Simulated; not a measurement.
Reactions of C₂H₅NSe, SMILES `CNC=[Se]`.

Calculated with an electronic-structure code (gas phase, PBE0-D4/def2-TZVP geometries, no zero-point term in ΔE). CCSD(T)/CBS adds triple-zeta CCSD(T) − MP2 to the extrapolated MP2 energy (def2 sets, frozen cores). This one scheme is used for every species, atoms too. DFT in def2-TZVPP. Open shells (•) are unrestricted, without spin–orbit coupling. Spin–orbit coupling would lower the free atoms: a little for C; clearly for Se. Elements past krypton have def2 core potentials. Bonds to Ge, Se, Te are less sure, by a few kJ/mol each and by 10 to 20 or more in all where they break to atoms, as the def2 sets lack core-valence functions. Scalar relativity is left out up to krypton. Each species was taken in one conformer, which may not be the lowest.

| reaction | PBE-D4 (kJ/mol) | MP2/CBS(def2) (kJ/mol) |
| --- | --- | --- |
| `CNC=[Se]` + `CBO` → `CBOC=[Se]` + CH₃NH₂ | 106 | 107 |
| `CNC=[Se]` → `NC=[Se]` + `[CH2]` (triplet) | 428 | 437 |
| `CNC=[Se]` → 2 C• + 5 H• + N• + Se• | 3412 | 3351 |
| `CNC=[Se]` + H₂Te → `[Se]=C[TeH]` + CH₃NH₂ | 63 | 49 |
| `CNC=[Se]` + `C[O][Ge][SH]` → `C[O][Ge][S]C` + `NC=[Se]` | -5 | -4 |
| `CNC=[Se]` + `CPC` → `CP(C)C` + `NC=[Se]` | -39 | -42 |
| `CNC=[Se]` → `CC(=N)[SeH]` | 15 | 17 |

(1) Give the CCSD(T)/CBS values in the same order. (Estimate.)

Largest T1 diagnostic: 0.017, for `NC=[Se]`.

## Answers

(1) The program gave: 100, 422, 3298, 54, -3, -40, 12 kJ/mol.

Wall times of runs on species here (3 to 13 atoms): PBE-D4/def2-TZVPP single point (13 runs), 0.3 to 2.8 s each; PBE0-D4/def2-TZVP vibrational analysis (11 runs), 1.5 s to 2.6 min each. They ran on 2 to 4 threads of various AMD EPYC, Arm Neoverse and Intel Xeon processors (where recorded). Some hosts were shared, and the program was a development build.
